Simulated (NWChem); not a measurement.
System: InPH6; SMILES of its parts P.[InH3]

NWChem input:

```
start job
memory heap 200 mb stack 900 mb global 1100 mb
geometry units angstroms noautosym nocenter noautoz
  In     0.001318    -0.790698    -0.026833
  H      1.549587    -0.904367     0.758513
  H     -1.447612    -0.893637     0.930915
  H     -0.098787    -1.023766    -1.748260
  P      0.002280     2.031979    -0.163019
  H      1.034586     2.703395    -0.868990
  H      0.068471     2.793716     1.032848
  H     -1.097424     2.707647    -0.753713
end
basis spherical
  * library def2-svp
end
ecp
  In library def2-ecp
end
dft
  xc b3lyp
  iterations 150
end
property
  response 1 0.0773
end
task dft property
```

Geometry: optimised at PBE0/def2-SVP. B3LYP is NWChem's, with the RPA form of VWN correlation. def2 effective core potentials on In; no spin-orbit coupling.

Field at 589 nm.

Q: What results follow from this input? (B3LYP/def2-SVP with def2 effective core potentials on In.) Quantities: isotropic polarisability (bohr³); anisotropy (bohr³).

A: 
```json
{
  "isotropic polarisability (bohr³)": "64.3",
  "anisotropy (bohr³)": "13.7"
}
```
